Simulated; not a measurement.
Program: an electronic-structure code.

input.yaml

```yaml
crystal:
  periodic: [false, false, false]
  atoms:
    - { symbol: B, position_ang: [-0.009704, 0.680731, -0.379868] }
    - { symbol: F, position_ang: [0.009046, 0.101775, 0.802566] }
    - { symbol: Cl, position_ang: [1.508554, 1.091035, -1.154374] }
    - { symbol: Cl, position_ang: [-1.552298, 1.021696, -1.139778] }
    - { symbol: H, position_ang: [0.086568, -3.07013, 1.824867] }
    - { symbol: H, position_ang: [0.069235, -2.351007, 1.640788] }
basis:
  gaussian: { orbitals: "6-31G*" }
hamiltonian:
  xc: b3lyp
neb:
  order_check: false
  images: 7
  f_tol: 0.2
  max_iterations: 8
  final_atoms:
    - { symbol: B, position_ang: [0.01748794, -0.38988756, -0.53683231] }
    - { symbol: F, position_ang: [0.02883725, -0.25963246, 1.93986372] }
    - { symbol: Cl, position_ang: [1.52320406, 0.47025307, -0.8105631] }
    - { symbol: Cl, position_ang: [-1.53555828, 0.38924694, -0.79011337] }
    - { symbol: H, position_ang: [0.0495756, -1.56037215, -0.34661608] }
    - { symbol: H, position_ang: [0.02785444, -1.17550784, 2.13846214] }
  initial_path: idpp
  optimiser: cg
```

Command:

```bash
$ dft run input.yaml --threads 1 --pin off --max-ram 2048MiB --backend cpu --events-out ev --progress --plain --runs-dir out
```

Question: What happens when this is run?

Answer: The program refused the input.

```
Error: YAML parse error: error: line 27 column 14: unknown variant `cg`, expected one of quadratic_models, fire, lbfgs
  --> <input>:27:14
   |
25 |     - { symbol: H, position_ang: [0.02785444, -1.17550784, 2.13846214] }
26 |   initial_path: idpp
27 |   optimiser: cg
   |              ^ unknown variant `cg`, expected one of quadratic_models, fire, lbfgs
```

The B3LYP/6-31G* path search behind this (6 atoms in its input) lasted 0.05 s of wall time on one thread of AMD EPYC 7R43 (Zen 3). The host was shared with other jobs. The program was a development build.
